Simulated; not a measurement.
Values are calculated unless marked as measured or tabulated.
Species: neutral uranium. Configuration: [Rn] 5f(5/2: 2, 7/2: 0) 6d(3/2: 2, 5/2: 0) 7s2 (not the ground configuration).

Level of theory: Dirac Kohn-Sham, BLYP, spin-unpolarised, spherical densities, finite nucleus; Fermi nuclear charge, rms radius 5.8571 fm (a radial shooting solver on a logarithmic mesh with Libxc functionals).

Energy parts (eV):
| part | energy |
|---|---|
| total | -763718.66 |
| kinetic | 933879.35 |
| electron-nucleus | -1969159.30 |
| Hartree | 284608.18 |
| exchange-correlation | -13046.89 |

Orbitals (lengths in bohr, moments of r in powers of bohr; r(max) is where P^2 peaks):
| orbital | occ. | eigenvalue (eV) | r(max) |
|---|---|---|---|
| 1s1/2 | 2 | -115658.3 | 0.008131 |
| 2s1/2 | 2 | -21605.71 | 0.04858 |
| 2p1/2 | 2 | -20857.41 | 0.03464 |
| 2p3/2 | 4 | -17029.86 | 0.04357 |
| 3s1/2 | 2 | -5456.775 | 0.1371 |
| 3p1/2 | 2 | -5111.270 | 0.1268 |
| 3p3/2 | 4 | -4229.487 | 0.1446 |
| 3d3/2 | 4 | -3673.431 | 0.1112 |
| 3d5/2 | 6 | -3494.455 | 0.1159 |
| 4s1/2 | 2 | -1392.722 | 0.3051 |
| 4p1/2 | 2 | -1236.071 | 0.3009 |
| 4p3/2 | 4 | -1006.162 | 0.3354 |
| 4d3/2 | 4 | -754.2842 | 0.3231 |
| 4d5/2 | 6 | -711.9874 | 0.3331 |
| 4f5/2 | 6 | -381.0304 | 0.2834 |
| 4f7/2 | 8 | -370.0121 | 0.2877 |
| 5s1/2 | 2 | -312.1373 | 0.6344 |
| 5p1/2 | 2 | -251.1433 | 0.6525 |
| 5p3/2 | 4 | -196.6355 | 0.7243 |
| 5d3/2 | 4 | -106.7822 | 0.7832 |
| 5d5/2 | 6 | -98.6629 | 0.8068 |
| 5f5/2 | 2 | -6.0941 | 1.040 |
| 5f7/2 | 0 | -5.1879 | 1.059 |
| 6s1/2 | 2 | -49.6998 | 1.344 |
| 6p1/2 | 2 | -31.7459 | 1.463 |
| 6p3/2 | 4 | -22.4614 | 1.652 |
| 6d3/2 | 2 | -3.1239 | 2.260 |
| 6d5/2 | 0 | -2.5421 | 2.376 |
| 7s1/2 | 2 | -4.3424 | 3.382 |

The highest occupied level is 6d3/2 at -3.124 eV. The configuration is held as typed, so some empty levels lie below it. Summed over all electrons, <r^2> = 106.1 bohr^2, which gives a Langevin (diamagnetic) susceptibility term of -84.1 x 10^-6 cm^3/mol. The density falls to 0.001 e/bohr^3 at r = 5.36 bohr. The electron density at the nucleus is 6.137e+06 e/bohr^3.

Run time: the run behind this took 0.27 s on one thread (processor not recorded).
